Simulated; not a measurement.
Species: Og I. Configuration: [Rn] 5f14 6d10 7s2 7p6 (a chosen configuration; the ground configuration is not known).

Method: scalar-relativistic Kohn-Sham, PBE, spin-unpolarised, spherical densities, point nucleus; hard spherical wall at 1.5 bohr; computed with a radial shooting solver on a logarithmic mesh with Libxc functionals.

Energy parts (hartree):
part                        energy
total                  -54363.5354
kinetic                 79662.0327
electron-nucleus      -152982.7495
Hartree                 19736.0319
exchange-correlation     -778.8505

Orbitals (lengths in bohr, moments of r in powers of bohr; <r^-3> diverges for s and p1/2; r(90%) holds 90 % of the orbital's charge):
[
 {"orbital": "1s", "occ.": "2", "eigenvalue (hartree)": "-8297.655", "<r^-3>": "-", "r(90%)": "0.0168", "<r^2>": "0.0001118"},
 {"orbital": "2s", "occ.": "2", "eigenvalue (hartree)": "-1733.014", "<r^-3>": "-", "r(90%)": "0.0583", "<r^2>": "0.001620"},
 {"orbital": "2p", "occ.": "6", "eigenvalue (hartree)": "-1222.201", "<r^-3>": "151600", "r(90%)": "0.0640", "<r^2>": "0.001860"},
 {"orbital": "3s", "occ.": "2", "eigenvalue (hartree)": "-463.8335", "<r^-3>": "-", "r(90%)": "0.143", "<r^2>": "0.01076"},
 {"orbital": "3p", "occ.": "6", "eigenvalue (hartree)": "-329.1247", "<r^-3>": "40870", "r(90%)": "0.164", "<r^2>": "0.01392"},
 {"orbital": "3d", "occ.": "10", "eigenvalue (hartree)": "-260.5140", "<r^-3>": "3259", "r(90%)": "0.157", "<r^2>": "0.01205"},
 {"orbital": "4s", "occ.": "2", "eigenvalue (hartree)": "-130.6417", "<r^-3>": "-", "r(90%)": "0.296", "<r^2>": "0.04824"},
 {"orbital": "4p", "occ.": "6", "eigenvalue (hartree)": "-87.46712", "<r^-3>": "12100", "r(90%)": "0.344", "<r^2>": "0.06497"},
 {"orbital": "4d", "occ.": "10", "eigenvalue (hartree)": "-61.48451", "<r^-3>": "914.8", "r(90%)": "0.364", "<r^2>": "0.07053"},
 {"orbital": "4f", "occ.": "14", "eigenvalue (hartree)": "-38.42289", "<r^-3>": "214.1", "r(90%)": "0.355", "<r^2>": "0.06313"},
 {"orbital": "5s", "occ.": "2", "eigenvalue (hartree)": "-30.69286", "<r^-3>": "-", "r(90%)": "0.572", "<r^2>": "0.1851"},
 {"orbital": "5p", "occ.": "6", "eigenvalue (hartree)": "-16.43822", "<r^-3>": "3488", "r(90%)": "0.688", "<r^2>": "0.2651"},
 {"orbital": "5d", "occ.": "10", "eigenvalue (hartree)": "-7.00882", "<r^-3>": "230.4", "r(90%)": "0.797", "<r^2>": "0.3448"},
 {"orbital": "5f", "occ.": "14", "eigenvalue (hartree)": "1.37131", "<r^-3>": "39.70", "r(90%)": "0.959", "<r^2>": "0.4701"},
 {"orbital": "6s", "occ.": "2", "eigenvalue (hartree)": "-1.94015", "<r^-3>": "-", "r(90%)": "1.10", "<r^2>": "0.7064"},
 {"orbital": "6p", "occ.": "6", "eigenvalue (hartree)": "2.35189", "<r^-3>": "1014", "r(90%)": "1.20", "<r^2>": "0.8890"},
 {"orbital": "6d", "occ.": "10", "eigenvalue (hartree)": "6.13195", "<r^-3>": "92.84", "r(90%)": "1.25", "<r^2>": "0.9702"},
 {"orbital": "6f", "occ.": "0", "eigenvalue (hartree)": "10.47417", "<r^-3>": "29.08", "r(90%)": "1.27", "<r^2>": "0.9628"},
 {"orbital": "7s", "occ.": "2", "eigenvalue (hartree)": "10.16017", "<r^-3>": "-", "r(90%)": "1.30", "<r^2>": "1.002"},
 {"orbital": "7p", "occ.": "6", "eigenvalue (hartree)": "15.39607", "<r^-3>": "1644", "r(90%)": "1.32", "<r^2>": "0.9670"},
 {"orbital": "7d", "occ.": "0", "eigenvalue (hartree)": "20.05367", "<r^-3>": "160.0", "r(90%)": "1.32", "<r^2>": "0.9308"}
]

The highest occupied level is 7p at 418.95 eV. The configuration is held as typed, so some empty levels lie below it. The density falls to 0.001 e/bohr^3 at r = 1.49 bohr. Summed over all electrons, <r^2> = 38.56 bohr^2, which gives a Langevin (diamagnetic) susceptibility term of -30.5 x 10^-6 cm^3/mol.

Cost: the calculation behind this took 0.26 s on one thread (processor not recorded).
